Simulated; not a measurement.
Question: Po11+, configuration [Xe] 4f14 5d5. All-electron calculation, Dirac Kohn-Sham, BLYP, spin-unpolarised, spherical densities, finite nucleus; open shells fill j = l - 1/2 first; Fermi nuclear charge, rms radius 5.5628 fm. Program: a radial shooting solver on a logarithmic mesh with Libxc functionals. Some entries of the table are withheld. Estimate them.

orbital,occ.,eigenvalue (eV),<r^2> (bohr^2),<1/r> (bohr^-1)
1s1/2,2,-93232.79,0.0003357,105.1
2s1/2,2,-16968.02,0.005019,26.12
2p1/2,2,-16326.85,0.003516,26.08
2p3/2,4,-13869.97,0.004694,20.52
3s1/2,2,-4258.638,0.03248,9.570
3p1/2,2,-3966.576,0.02943,9.485
3p3/2,4,-3414.413,0.03571,8.028
3d3/2,4,-2934.163,0.02713,7.929
3d5/2,6,-2817.502,0.02883,7.610
4s1/2,2,-1131.586,0.1544,4.078
4p1/2,2,-1003.578,0.1559,3.970
4p3/2,4,-866.2705,0.1861,3.467
4d3/2,4,-657.5563,0.1912,3.276
4d5/2,6,-631.8793,0.2014,3.164
4f5/2,6,-360.1697,(1),2.851
4f7/2,8,-354.1175,(2),2.809
5s1/2,2,-348.7974,0.6999,1.763
5p1/2,2,(3),0.7735,(4)
5p3/2,4,(5),0.9119,(6)
5d3/2,4,-202.7686,1.170,(7)
5d5/2,1,-198.1539,1.223,(8)

Answer: 
(1) 4f5/2 <r^2> (bohr^2): 0.2121
(2) 4f7/2 <r^2> (bohr^2): 0.2178
(3) 5p1/2 eigenvalue (eV): -302.2281
(4) 5p1/2 <1/r> (bohr^-1): 1.659
(5) 5p3/2 eigenvalue (eV): -272.3654
(6) 5p3/2 <1/r> (bohr^-1): 1.488
(7) 5d3/2 <1/r> (bohr^-1): 1.291
(8) 5d5/2 <1/r> (bohr^-1): 1.257

Cost: the calculation behind this needed 0.12 s of wall time on one thread (processor not recorded).
